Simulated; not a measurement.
Reactions of FH₄InSi (`F[SiH2][InH2]`).

Gas-phase electronic energies from the program, PBE0-D4/def2-TZVP geometries. CBS: MP2 limit from def2 TZ/QZ plus the TZ coupled-cluster correction, frozen cores. This one scheme is used for every species. Elements past krypton have def2 core potentials. For Ge, In, Se outer-core shells are correlated without core-valence functions, which leaves a few kJ/mol of doubt a bond. Scalar relativity is left out up to krypton. Each species was taken in one conformer, which may not be the lowest. Close contacts that the SMILES don't draw, and that count in the energies: In···S 2.82 Å in `CS[CH](O)[InH2]`.

Problem. Order these by ΔE at CCSD(T)/CBS, lowest first. (Estimate.)
A. `F[SiH2][InH2]` + `[F][AlH][GeH3]` → `F[SiH2][AlH][GeH3]` + `[F][InH2]`
B. `F[SiH2][InH2]` + `CO[SiH2]S` → `CO[SiH2]S[SiH2]F` + `[InH3]`
C. `F[SiH2][InH2]` + `C[SeH]` → `C[Se][InH2]` + `F[SiH3]`
D. `F[SiH2][InH2]` + `CSC(O)O` → `CS[CH](O)[InH2]` + `O[SiH2]F`
E. `F[SiH2][InH2]` + `CC(C)(C)N` → `CC(C)(C)[NH][InH2]` + `F[SiH3]`
F. `F[SiH2][InH2]` + `Cl[SiH2]B1CN1` → `[InH2][B]1CN1` + `F[SiH2][SiH2]Cl`
G. `F[SiH2][InH2]` + SiH₄ → `[SiH3][SiH2][InH2]` + H–F
H. `F[SiH2][InH2]` + NH₃ → `N[SiH2][InH2]` + H–F

Solution. D (-129.9 kJ/mol), C (-105.6 kJ/mol), B (-54.7 kJ/mol), E (-15.2 kJ/mol), F (+12.1 kJ/mol), H (+79.1 kJ/mol), G (+100.0 kJ/mol), A (+132.3 kJ/mol).

Largest T1 diagnostic: 0.016, for `[F][InH2]`.

Wall times of runs on species here (2 to 18 atoms): PBE0-D4/def2-TZVP relaxation (23 runs), 0.76 s to 6.5 min each on 2 to 4 threads, plus one NVIDIA H100 GPU for 4 of the runs; PBE0-D4/def2-TZVP vibrational analysis (17 runs), 1.2 s to 7.5 min each on 2 to 4 threads, plus one NVIDIA H100 GPU for one of the runs. They ran on various AMD EPYC and Arm Neoverse processors (where recorded). Some hosts and some GPUs were shared, and the program was a development build.
